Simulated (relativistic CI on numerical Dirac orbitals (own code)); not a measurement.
# One change at a time: Ra⁴⁺

Base calculation: Dirac-Coulomb-Breit CI, orbitals from a KLI potential per configuration, QED by a radiative potential, valence Slater integrals scaled by 0.85, P86 correlation energy added to each configuration.

Configuration list (outside the closed core [Xe] 4f14 5d10): 6s2 6p4, 6s 6p5, 6s2 6p3 6d, 6p6, 6s2 6p3 5f, 6s2 6p3 6f, 6s2 6p3 7s, 6s 6p4 6d, 6s2 6p3 7p, 6s2 6p2 5f 6d, 6s 6p4 6f, 6s2 6p3 7d, 6s2 6p3 8s, 6s2 6p2 6d2, 6s2 6p 6d3, 6s2 6p 5f 6d2, 6s2 6p 6d2 6f, 6s2 6p 6d2 7s, 6s 6p2 6d3. Double excitations out of closed p, d and f shells are left out; levels of such configurations are missing from the list, as are those of other unlisted configurations, and high levels can miss mixing partners. These lack a partner that the ground configuration has and come out too high: 6s2 6p3 7p, 6s 6p4 6f, 6s2 6p3 7d, 6s2 6p3 8s.

Variants: (1) valence Slater integrals scaled by 0.75; (2) Slater integrals left unscaled; (3) Breit term removed; (4) QED terms removed. Shifts of the energy above 6s2 6p4 3P_2, in cm⁻¹, for the lowest level and the first level of each name with at least 55 % of one term (blank where a level changes its place among those of its configuration and J or its character, or is not in the variant):

```tsv
Level	Base	Δ(1)	Δ(2)	Δ(3)	Δ(4)
6s2 6p4 3P_2	0.0	0.0	0.0	0.0	0.0
6s2 6p4 3P_1	49488.6	+525.5	-798.0	+621.3	-17.9
6s2 6p4 1D_2	56229.1	-163.7	+181.9	+635.0	-15.1
6s2 6p3 6d 3F°_4	209902.8		+125.9	+854.1	+36.9
6s2 6p3 6d 3G°_5	214117.8	-82.3	+247.9	+935.3	+27.5
6s2 6p3 5f 3G_5	215911.2		+1065.1	+1380.5	+116.8
6s2 6p3 5f 3H_6	218996.8	-908.2	+1546.6	+1451.2	+109.3
6s2 6p3 6d 3S°_1	220595.3		+1135.6	+867.2	+25.7
6s2 6p3 5f 3D_2	221129.9	-1319.6	+2192.0	+1335.3	+120.5
6s2 6p3 5f 3F_3	223221.3	-1420.6	+2280.7	+1378.7	+117.4
6s2 6p3 5f 3P_1	225452.3				+116.9
```

At this charge configurations can still be misplaced by up to about 7 % of their energy. Levels and lines within the n = 5 or 6 shells can be off by up to 10 % or somewhat more, and those that change n by about 2 %, since core polarisation is missing. Levels that differ in their count of f electrons can be misplaced by several ten thousand cm⁻¹, since the correlation energy of f electrons is missing or only estimated; rates across such gaps can be off by orders of magnitude.

Ionisation energy from the two ground configurations alone: base 53.93 eV; valence Slater integrals scaled by 0.75 53.91 eV; Slater integrals left unscaled 53.95 eV; Breit term removed 53.96 eV. The NIST ASD value (theoretical) is 52.9 eV.

LS names give the leading component of a level, which can be under half, so a name can repeat, a term be missing and a line seem to break the LS rules.

Time and hardware: 5 timed runs behind this took 4.2 to 5 s of wall time each (median 4.9 s), on one thread of Arm Neoverse N1. The hosts were shared with other jobs, which can slow a run.
